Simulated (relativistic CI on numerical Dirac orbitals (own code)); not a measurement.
**What each ingredient does to the levels of Rf⁴⁷⁺**

Base calculation: Dirac-Coulomb-Breit CI, orbitals from a KLI potential per configuration, QED by a radiative potential, unscaled Slater integrals.

Configuration list (outside the closed core [Ar] 3d10): 4s2 4p6 4d10 4f11, 4s2 4p6 4d9 4f12, 4s2 4p6 4d10 4f10 5s, 4s2 4p6 4d8 4f13, 4s2 4p6 4d10 4f9 5s2, 4s2 4p5 4d10 4f12, 4s2 4p6 4d10 4f10 5p, 4s2 4p6 4d10 4f9 5s 5p, 4s2 4p6 4d10 4f10 5d, 4s2 4p6 4d9 4f11 5s, 4s2 4p4 4d10 4f13, 4s2 4p6 4d10 4f9 5p2, 4s2 4p6 4d9 4f10 5s2, 4s 4p6 4d10 4f12, 4s2 4p5 4d9 4f13, 4s2 4p6 4d10 4f10 6s, 4p6 4d10 4f13, 4s 4p6 4d9 4f13, 4s 4p5 4d10 4f13, 4s 4p6 4d10 4f11 5s, 4p6 4d10 4f12 5s, 4p6 4d10 4f12 5p. Levels of other configurations are missing.

Variants: (1) only the first 3 configurations. Shifts of the energy above 4s2 4p6 4d10 4f11 4I°_15/2, in eV, for the lowest level and the first level of each name with at least 55 % of one term (blank where a level changes its place among those of its configuration and J or its character, or is not in the variant):

```csv
Level,Base,Δ(1)
4s2 4p6 4d10 4f11 4I°_15/2,0.000,0.000
4s2 4p6 4d10 4f11 2D°_5/2,15.330,+0.787
4s2 4p6 4d10 4f11 4I°_13/2,23.681,-0.016
4s2 4p6 4d10 4f11 4F°_7/2,30.559,+0.356
4s2 4p6 4d10 4f11 2K°_15/2,31.549,+0.002
4s2 4p6 4d10 4f11 4G°_9/2,33.881,+0.371
4s2 4p6 4d10 4f11 2P°_1/2,36.251,+0.865
4s2 4p6 4d10 4f11 2I°_13/2,37.166,+0.223
4s2 4p6 4d10 4f11 2L°_17/2,39.165,-0.109
4s2 4p6 4d10 4f11 4D°_7/2,39.739,+0.557
4s2 4p6 4d10 4f11 4I°_11/2,50.260,+0.104
4s2 4p6 4d10 4f11 2G°_7/2,50.427,+0.594
4s2 4p6 4d10 4f11 2K°_13/2,58.887,+0.125
4s2 4p6 4d10 4f11 2F°_5/2,61.193,+0.968
4s2 4p6 4d10 4f11 2L°_15/2,62.733,-0.075
4s2 4p6 4d10 4f11 4D°_1/2,64.483,+0.669
4s2 4p6 4d10 4f10 5s 6I_15/2,400.356,-0.160
```

At this charge energies of transitions that change n are usually good to better than 1 %, and those within a shell (Δn = 0) to a few per cent.

Ionisation energy from the two ground configurations alone: base 2498.28 eV.

LS names give the leading component of a level, which can be under half, so a name can repeat, a term be missing and a line seem to break the LS rules.

Cost: of two timed runs behind this, the shorter needed 0.44 s of wall time and the longer 16 s, on one thread (processor not recorded).
